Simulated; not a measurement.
## Which method gave which barrier?

Saddle point of CH$_{8}$ClNSi, closed shell (SiNH₄Cl ([NH2][SiH2][Cl]) + CH₄ → CH₅ClSi ([CH3][SiH2][Cl]) + NH₃; bonds formed: Si1–C7, N2–H6; bonds broken: Si1–N2, H6–C7), PBE0-D4/def2-TZVP structure:

Si1  (0.443, -0.463, -0.822)
N2  (1.165, 0.770, 0.371)
H3  (1.644, -0.554, -1.723)
H4  (0.383, -1.858, -0.318)
Cl5  (-0.816, 0.328, -2.277)
H6  (0.052, 0.512, 0.775)
C7  (-1.263, -0.174, 0.666)
H8  (2.005, 0.498, 0.871)
H9  (1.281, 1.700, -0.015)
H10  (-1.853, 0.744, 0.770)
H11  (-1.176, -0.656, 1.650)
H12  (-1.864, -0.847, 0.053)
(Å)

Program: an electronic-structure code. Basis: def2-TZVPP, with def2-QZVPP for the basis limit. Cores are frozen in the correlated methods. Extrapolation: Hartree–Fock as exp(−7.88 √X), correlation as X^−2.97. Four methods, as single points on the PBE0-D4 structures, gave these electronic barriers from the start structure: 2.190, 2.746, 2.997, 3.855 eV.

Task: The methods were, in alphabetical order, CCSD(T), HF, PBE0-D4, SPW92. Which gave which? (Judge from chemistry; the calculation decides.)

Result: Computed: SPW92 2.190; PBE0-D4 2.746; CCSD(T) 2.997; HF 3.855 eV. For comparison, CCSD(T) at an estimated basis limit (MP2 extrapolated from triple and quadruple zeta, plus CCSD(T) − MP2 in triple zeta) gives 2.990 eV.

T1 diagnostic: at most 0.010.

Labels in which every atom is bracketed show which atoms are joined, not bond orders.

For scale, one of the runs: CCSD(T)/def2-TZVPP, 258 basis functions, launched by `dft run in.yaml --threads 4 --pin off --events-out ev --progress --plain --max-ram 9574MiB`. Hardware: 4 CPU threads of an Arm Neoverse V2, shared host. Wall time 120 s; peak host memory 5.7 GiB.
